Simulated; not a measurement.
All-electron atom: Te in [Kr] 4d10 5s2 5p4.

Calculated with a radial shooting solver on a logarithmic mesh with Libxc functionals: Dirac Kohn-Sham, BLYP, spin-unpolarised, spherical densities, point nucleus; open shells fill j = l - 1/2 first.

Energy parts (eV):
| part | energy |
|---|---|
| total | -184968.850 |
| kinetic | 195633.685 |
| electron-nucleus | -449335.784 |
| Hartree | 73542.095 |
| exchange-correlation | -4808.845 |

Orbitals (lengths in bohr, moments of r in powers of bohr):
[
 {"orbital": "1s1/2", "occ.": "2", "eigenvalue (eV)": "-31611.24", "<1/r>": "55.58"},
 {"orbital": "2s1/2", "occ.": "2", "eigenvalue (eV)": "-4845.707", "<1/r>": "12.94"},
 {"orbital": "2p1/2", "occ.": "2", "eigenvalue (eV)": "-4540.326", "<1/r>": "12.93"},
 {"orbital": "2p3/2", "occ.": "4", "eigenvalue (eV)": "-4265.705", "<1/r>": "11.96"},
 {"orbital": "3s1/2", "occ.": "2", "eigenvalue (eV)": "-963.7857", "<1/r>": "4.602"},
 {"orbital": "3p1/2", "occ.": "2", "eigenvalue (eV)": "-838.2334", "<1/r>": "4.512"},
 {"orbital": "3p3/2", "occ.": "4", "eigenvalue (eV)": "-787.0638", "<1/r>": "4.274"},
 {"orbital": "3d3/2", "occ.": "4", "eigenvalue (eV)": "-565.5059", "<1/r>": "4.126"},
 {"orbital": "3d5/2", "occ.": "6", "eigenvalue (eV)": "-554.8042", "<1/r>": "4.065"},
 {"orbital": "4s1/2", "occ.": "2", "eigenvalue (eV)": "-163.7395", "<1/r>": "1.837"},
 {"orbital": "4p1/2", "occ.": "2", "eigenvalue (eV)": "-120.5927", "<1/r>": "1.724"},
 {"orbital": "4p3/2", "occ.": "4", "eigenvalue (eV)": "-110.8488", "<1/r>": "1.646"},
 {"orbital": "4d3/2", "occ.": "4", "eigenvalue (eV)": "-42.0740", "<1/r>": "1.380"},
 {"orbital": "4d5/2", "occ.": "6", "eigenvalue (eV)": "-40.6052", "<1/r>": "1.360"},
 {"orbital": "5s1/2", "occ.": "2", "eigenvalue (eV)": "-14.8597", "<1/r>": "0.6262"},
 {"orbital": "5p1/2", "occ.": "2", "eigenvalue (eV)": "-6.2565", "<1/r>": "0.4999"},
 {"orbital": "5p3/2", "occ.": "2", "eigenvalue (eV)": "-5.4629", "<1/r>": "0.4727"}
]

The highest occupied level is 5p3/2 at -5.463 eV. Summed over all electrons, <r^2> = 62.26 bohr^2, which gives a Langevin (diamagnetic) susceptibility term of -49.3 x 10^-6 cm^3/mol. For comparison, the ionisation energy in NIST's Atomic Spectra Database is 9.010 eV (measured). In exact Kohn-Sham theory the highest level is minus the ionisation energy, but local and semilocal functionals leave it too shallow, through self-interaction and a potential that decays too fast; potentials with the right tail come closer.

Beside tabulated values, note that spin-unpolarised runs miss the spin-polarisation part of the exchange energy of open shells.

Timing: the calculation behind this needed 0.16 s of wall time on one thread (processor not recorded).
